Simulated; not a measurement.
Reaction (formal exchange of groups at the Si–O bond): `CBO[SiH](O)F` + `OCF` → `O[C@@H](F)[Si@H](O)F` + `CBO`

Isolated molecules relaxed with PBE0-D4/def2-TZVP; ΔE leaves out vibrations. CBS: MP2 limit from def2 TZ/QZ plus the TZ coupled-cluster correction, frozen cores. DFT in def2-TZVPP. B3LYP here is the variant with VWN-RPA as its local correlation; programs differ in this. One conformer a species, not always the lowest.

```csv
level,ΔE (kJ/mol),difference from CCSD(T)/CBS
ωB97X-V,134.7,-6.1
ωB97M-V,134.5,-6.3
B2PLYP,141.7,0.9
r2SCAN,134.7,-6.1
PBE0,131.3,-9.5
B3LYP,138.4,-2.4
HF/def2-TZVPP,168.6,27.8
SCS-MP2/def2-TZVPP,146.6,5.8
CCSD/def2-TZVPP,145.5,4.7
CCSD(T)/def2-TZVPP,141.4,0.6
HF/def2-QZVPP,170.9,30.1
MP2/def2-QZVPP,144.9,4.1
SCS-MP2/def2-QZVPP,147.0,6.2
HF/CBS(def2),171.3,30.5
MP2/CBS(def2),143.9,3.1
CCSD/CBS(def2),144.9,4.1
CCSD(T)/CBS,140.8,0
```

Largest T1 diagnostic among the species: 0.012.

From PBE to PBE0 (25 % exact exchange), in def2-TZVPP and without D4, ΔE moves by +11.8 kJ/mol. In def2-TZVPP, CCSD(T) changes the Hartree–Fock value by −27.2 kJ/mol (the triples alone add −4.1 kJ/mol) and MP2 changes it by −24.2 kJ/mol.

CCSD(T)/CBS has its own doubt, a few kJ/mol and more with outer-core shells, so smaller differences from it don't rank the levels.

Wall times of runs on species here (6 to 12 atoms): PBE0-D4/def2-TZVPP single point (4 runs), 0.9 to 3 s each; CCSD(T)/def2-TZVPP single point (4 runs), 7.5 s to 4.1 min each. They ran on 2 to 4 threads of AMD EPYC 9R45 or Arm Neoverse V1 (where recorded). Some hosts were shared with other jobs. The program was a development build.
